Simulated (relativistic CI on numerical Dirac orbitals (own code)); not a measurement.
# What each ingredient does to the levels of Es¹⁶⁺

Base calculation: Dirac-Coulomb-Breit CI, KLI orbitals optimised for each configuration, QED by a radiative potential, unscaled Slater integrals.

Configuration list (outside the closed core [Xe] 4f14): 5d10 5f3 6s2, 5d10 5f2 6s2 6p, 5d10 5f3 6s 6p, 5d10 5f5, 5d10 5f4 6s, 5d10 5f2 6s 6p2, 5d10 5f4 6p, 5d10 5f3 6s 6d, 5d10 5f 6s2 6p 6d, 5d10 5f2 6s2 5g, 5d10 5f2 6s2 6d, 5d9 5f4 6s2, 5d10 5f 6s2 6p 7s, 5d10 5f3 6s 6f, 5d10 5f 6s2 5g 6p, 5d10 5f2 6s2 7s, 5d10 5f4 6d, 5d10 5f2 6s2 6f, 5d10 5f2 6s2 7p, 5d10 5f4 7s, 5d10 5f3 6s 7s, 5d10 5f 6s2 6p 6g, 5d10 5f2 6s2 8s, 5d10 5f 6s2 6f 7s, 5d10 5f 6s2 6p2, 5d10 6s2 6p3, 5d10 5f 6s 6p3, 5d10 5f 6s 6p2 6d, 5d10 6s2 5g 6p2, 5d10 6s2 6p2 6d, 5d10 5f 6s2 6d2, 5d10 6s2 6p 6d2, 5d10 5f 6s 6p 6d2, 5d10 5f 6s 6d3, 5d10 6s2 5g 6d2, 5d10 6s2 6d3, 5d10 5f 6s2 7s2, 5d10 6s2 6p 7s2, 5d10 5f 6s 6p 7s2, 5d10 5f 6s 6d 7s2, 5d10 6s2 5g 7s2, 5d10 6s2 6d 7s2, 5d10 5f3 7s2, 5d10 5f2 6p 7s2, 5d10 5f2 5g 7s2, 5d10 5f2 6d 7s2. Double excitations out of closed p, d and f shells are left out; levels of such configurations are missing from the list, as are those of other unlisted configurations, and high levels can miss mixing partners.

Variants: (1) P86 correlation estimate; (2) Breit term removed; (3) one mean potential for all configurations. Shifts of the energy above 5d10 5f2 6s2 6p 4I°_9/2, in cm⁻¹, for the lowest level and the first level of each name with at least 55 % of one term (blank where a level changes its place among those of its configuration and J or its character, or is not in the variant):

| Level | Base | Δ(1) | Δ(2) | Δ(3) |
| --- | --- | --- | --- | --- |
| 5d10 5f2 6s2 6p 4I°_9/2 | 0.0 | 0.0 | 0.0 | 0.0 |
| 5d10 5f3 6s2 4I°_9/2 | 13331.0 | -3575.9 | +3725.7 | +483.7 |
| 5d10 5f3 6s2 4I°_11/2 | 31529.9 | -9025.5 | +4001.2 | +360.7 |
| 5d10 5f3 6s2 4I°_13/2 | 39967.7 | -3726.4 | +3759.6 | +393.6 |
| 5d10 5f3 6s2 4F°_3/2 | 41914.3 | -3244.9 | +3606.1 | +410.0 |
| 5d10 5f3 6s2 4I°_15/2 | 51487.1 | -4352.4 | +5632.4 | +445.0 |
| 5d10 5f3 6s2 4G°_7/2 | 57592.1 |  |  |  |
| 5d10 5f3 6s2 2H°_11/2 | 67383.8 |  | +4905.9 | +386.4 |
| 5d10 5f3 6s2 4D°_1/2 | 82203.9 | -3738.8 | +4832.4 | +385.7 |
| 5d10 5f3 6s2 2I°_11/2 | 84921.5 |  | +4540.3 | +313.8 |
| 5d10 5f3 6s2 4D°_7/2 | 88567.7 |  |  |  |
| 5d10 5f3 6s2 2L°_17/2 | 89384.8 | -4352.3 | +5974.4 | +409.4 |
| 5d10 5f3 6s2 2I°_13/2 | 91137.8 | -3196.3 |  | +341.6 |

At this charge transitions that keep the count of f electrons are usually good to a few per cent. Terms inside the open d or f shell come out 10 to 20 % too wide with unscaled integrals. Levels that differ in their count of f electrons can be misplaced by several ten thousand cm⁻¹, since the correlation energy of f electrons is missing or only estimated; rates across such gaps can be off by orders of magnitude. The computed lowest level isn't the tabulated ground level, which NIST ASD gives as 5f3 °; for such ions that label comes from theory and may be the wrong one.

Ionisation energy from one configuration of each of the two ions, the ground ones as tabulated or assumed: base 303.901 eV; P86 correlation estimate 305.738 eV. The NIST ASD value (theoretical) is 317 ± 16 eV.

LS names give the leading component of a level, which can be under half, so a name can repeat, a term be missing and a line seem to break the LS rules.

Run times: 4 timed runs behind this took 8.2 to 12 s of wall time each, on one thread of Arm Neoverse V2. The hosts were shared with other jobs, which can slow a run.
